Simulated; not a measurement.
trans-NiI2(SMe2)2 (C4H12I2NiS2). The state is a singlet with charge 0. Geometry PBE-D4/def2-SVP.

```xyz
21

Ni    0.036    0.047    0.085
I    -2.329   -0.660    0.611
S    -0.540    1.756   -1.205
C    -0.703    3.076    0.043
C    -2.252    1.762   -1.845
H    -1.447    2.780    0.807
H    -1.007    4.015   -0.461
H     0.295    3.197    0.503
H    -2.995    1.657   -1.033
H    -2.383    2.708   -2.407
H    -2.341    0.901   -2.533
I     2.392    0.867   -0.285
S     0.611   -1.731    1.283
C     2.371   -1.897    1.747
C     0.561   -2.995   -0.033
H     3.040   -1.796    0.873
H     2.482   -2.884    2.239
H     2.593   -1.089    2.467
H     1.243   -2.709   -0.857
H     0.855   -3.973    0.395
H    -0.484   -3.034   -0.392
```

In the def2 sets I takes a core potential; there is no spin–orbit coupling. LC-ωPBE has ω = 0.4 bohr⁻¹. B3LYP takes the VWN-RPA correlation. Single mean-field runs in def2-TZVP are fitted with def2-universal-jkfit. The restricted singlet is unstable towards broken spin symmetry in Hartree–Fock (as tested in another run); at PBE-D4/def2-SVP, PBE-D4/def2-TZVP, r2SCAN-D4/def2-TZVP, B3LYP-D4/def2-TZVP and others this wasn't settled. The order of the spin states hangs on the level: the triplet lies 0.16 eV below the singlet at PBE0-D4/def2-TZVP, but 0.37 eV above it at PBE-D4/def2-TZVP.

**Question.** Estimate the orbital energies around the gap (eV) with PBE-D4/def2-SVP, PBE-D4/def2-TZVP, r2SCAN-D4/def2-TZVP, B3LYP-D4/def2-TZVP, LC-ωPBE/def2-TZVP.

**Answer.** 
```
orbital  PBE-D4/def2-SVP  PBE-D4/def2-TZVP  r2SCAN-D4/def2-TZVP  B3LYP-D4/def2-TZVP  LC-ωPBE/def2-TZVP
 HOMO−5            -5.75             -5.90                -6.16               -6.99              -9.99
 HOMO−4            -5.42             -5.57                -5.81               -6.77              -9.62
 HOMO−3            -4.94             -5.35                -5.66               -6.67              -9.48
 HOMO−2            -4.85             -5.20                -5.49               -6.35              -9.11
 HOMO−1            -4.43             -4.90                -5.14               -6.22              -9.00
   HOMO            -4.21             -4.70                -4.98               -6.04              -8.84
   LUMO            -3.36             -3.60                -3.56               -2.83              -0.82
 LUMO+1            -0.77             -1.17                -0.96               -0.49               1.89
 LUMO+2            -0.23             -0.54                -0.30                0.14               2.48
 LUMO+3             0.21             -0.14                 0.33                0.35               2.78
 LUMO+4             0.42             -0.04                 0.39                0.56               2.98
 LUMO+5             0.75              0.41                 0.78                1.12               3.64
```

Wall-clock times with 21 atoms in the input: PBE-D4/def2-TZVP single point, 2.3 s; B3LYP-D4/def2-TZVP single point, 3.9 s; r2SCAN-D4/def2-TZVP single point, 3.9 s; PBE-D4/def2-SVP single point, 4.9 s; LC-wPBE/def2-TZVP single point, 5.5 s. They ran on one NVIDIA H100 GPU, with 2 threads of AMD EPYC 7R13. Launch command: `dft run in.yaml --threads 2 --pin off --events-out ev --progress --plain --max-ram 22528MiB --backend cuda --devices 0, --max-vram 18GiB`. The times give a sense of scale, and aren't a controlled comparison. The hosts and some GPUs were shared, so the times are rough. The program was a development build.
